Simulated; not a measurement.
Reactions of AsGaH₄ (`[GaH2][AsH2]`).

Calculated with an electronic-structure code (gas phase, PBE0-D4/def2-TZVP geometries, no zero-point term in ΔE). CBS: MP2 limit from def2 TZ/QZ plus the TZ coupled-cluster correction, frozen cores. This one scheme is used for every species. For As, Br, Ga, Se outer-core shells are correlated without core-valence functions, which leaves a few kJ/mol of doubt a bond. Scalar relativity is left out up to krypton. One conformer a species, not always the lowest.

(1) Order these by ΔE at CCSD(T)/CBS, lowest first. (Best estimate.)
A. `[GaH2][AsH2]` + H₂Se → `[GaH2][SeH]` + `[AsH3]`
B. `[GaH2][AsH2]` + NH₃ → `N[AsH2]` + `[GaH3]`
C. `[GaH2][AsH2]` + `NB1C[SiH2]1` → `NB1[SiH2]C1[AsH2]` + `[GaH3]`
D. `[GaH2][AsH2]` + HBr → `[GaH2][Br]` + `[AsH3]`
E. `[GaH2][AsH2]` + `CNC` → `C[N](C)[GaH2]` + `[AsH3]`

Largest T1 diagnostic: 0.015, for `C[N](C)[GaH2]`.

## Answers

(1) D (-18.3 kcal/mol), A (-13.2 kcal/mol), E (+0.6 kcal/mol), C (+18.1 kcal/mol), B (+27.3 kcal/mol).

Wall-clock times of runs on species here: PBE0-D4/def2-TZVP vibrational analysis (12 runs), 3.5 s to 2.8 min each. They ran on 2 to 4 threads of various AMD EPYC, Arm Neoverse and Intel Xeon processors (where recorded). Some shared hosts; development build.
